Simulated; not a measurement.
A set of 12 reactions (redistribution), with CCSD(T)/CBS values in kJ/mol:

```csv
reaction,ΔE
`F[Si](S)(Cl)Cl` + `CC[Si]S` → `S[Si](S)(Cl)Cl` + `CC[Si]F`,25.5
`FCO[SiH2][SeH]` + `CB(Cl)Br` → `FCO[SiH2]Br` + `CB(Cl)[SeH]`,-26.6
`O[BH][SnH2][F]` + `NC(F)(F)[SiH3]` → `NC(F)([SiH3])BO` + `[F][SnH2][F]`,-106.5
`C[O][SnH]([F])[O]C` + `OB(O)O[SiH3]` → `C[O][SnH]([F])[O][SiH3]` + `COB(O)O`,-21.0
`[F][Sn]([Cl])([Cl])[Br]` + `N#C[Si](F)(F)Cl` → `N#[C][Sn]([F])([Cl])[Cl]` + `F[Si](F)(Cl)Br`,32.7
`[F][GeH]([F])[GeH3]` + `C=CCOB(O)O` → `OB(O)[O][GeH3]` + `C=C[CH2][GeH]([F])[F]`,-96.0
`[CH3][AlH][O][SiH](F)F` + `BN[SiH2][SiH3]` → `BN[SiH](F)F` + `[CH3][AlH][O][SiH2][SiH3]`,18.8
`C[O][Zn][Cl]` + `C[S][GeH2][OH]` → `C[S][Zn][Cl]` + `C[O][GeH2][OH]`,-43.9
`N[SiH]([SeH])Br` + `C[O][AlH][CH2]F` → `C[O][AlH][SeH]` + `N[SiH](Br)CF`,-65.9
`[NH2][GeH2][CH2]F` + `[NH2][GeH2][O]BF` → `[NH2][GeH2][O][GeH2][NH2]` + `FBCF`,78.0
`[F][Al]([SiH3])[SH]` + `COC(F)[TeH]` → `C[O][Al]([F])[SH]` + `FC([SiH3])[TeH]`,-151.5
`[Cl][SnH]([Cl])[Cl]` + `BN(C)CC` → `CC[N](C)[Sn]([Cl])([Cl])[Cl]` + BH₃,145.8
```

Gas-phase electronic energies from the program, PBE0-D4/def2-TZVP geometries. CBS: MP2 limit from def2 TZ/QZ plus the TZ coupled-cluster correction, frozen cores. This one scheme is used for every species. DFT in def2-TZVPP. B3LYP here is the variant with VWN-RPA as its local correlation; programs differ in this. def2 core potentials past Kr. For Br, Ge, Se, Sn, Te outer-core shells are correlated without core-valence functions, which leaves a few kJ/mol of doubt a bond. Scalar relativity is left out up to krypton. One conformer a species, not always the lowest.

(1) Give the mean, mean absolute and largest difference (level minus CCSD(T)/CBS, kJ/mol) for: PBE0-D4, B3LYP-D4, ωB97X-V, ωB97M-V, B2PLYP, r2SCAN, HF/def2-TZVPP, MP2/def2-TZVPP, SCS-MP2/def2-TZVPP, CCSD(T)/def2-TZVPP, MP2/def2-QZVPP, HF/CBS(def2), MP2/CBS(def2), CCSD/CBS(def2). (Estimate.)

The largest T1 diagnostic in the set is 0.015, for `C[O][Zn][Cl]` (customary mark 0.02).

CCSD(T)/CBS is a level of theory with its own doubt, and the functionals carry their triple-zeta basis error, so these figures describe this set and don't rank the functionals.

Results:

(1) The program gave:
```csv
level,mean,mean absolute,largest
PBE0-D4,6.0,6.3,20.4
B3LYP-D4,3.5,4.0,12.3
ωB97X-V,2.0,3.6,12.4
ωB97M-V,2.0,3.4,13.3
B2PLYP,2.9,2.9,15.6
r2SCAN,5.3,5.5,18.9
HF/def2-TZVPP,-0.4,5.2,15.2
MP2/def2-TZVPP,-2.6,3.0,-13.2
SCS-MP2/def2-TZVPP,-2.3,2.4,-10.3
CCSD(T)/def2-TZVPP,1.0,2.7,6.4
MP2/def2-QZVPP,-3.2,3.7,-12.7
HF/CBS(def2),-0.6,5.8,15.2
MP2/CBS(def2),-3.6,4.1,-14.4
CCSD/CBS(def2),-0.2,1.1,3.2
```

Wall times of runs on species here (4 to 16 atoms): PBE0-D4/def2-TZVPP single point (48 runs), 0.45 to 12 s each on 2 to 5 threads, plus one NVIDIA H100 GPU for 7 of the runs; B97M-V/def2-TZVPP single point (33 runs), 1.1 to 25 s each on 2 to 5 threads, plus one NVIDIA H100 GPU for 2 of the runs; CCSD(T)/def2-QZVPP single point (6 runs), 4.6 to 29 s each on 2 threads, plus one NVIDIA H100 GPU for 5 of the runs; PBE0-D4/def2-TZVP vibrational analysis (32 runs), 3.5 s to 17 min each on 2 to 5 threads, plus one NVIDIA H100 GPU for 3 of the runs. They ran on various AMD EPYC, Arm Neoverse and Intel Xeon processors (where recorded). Some hosts and some GPUs were shared, and the program was a development build.
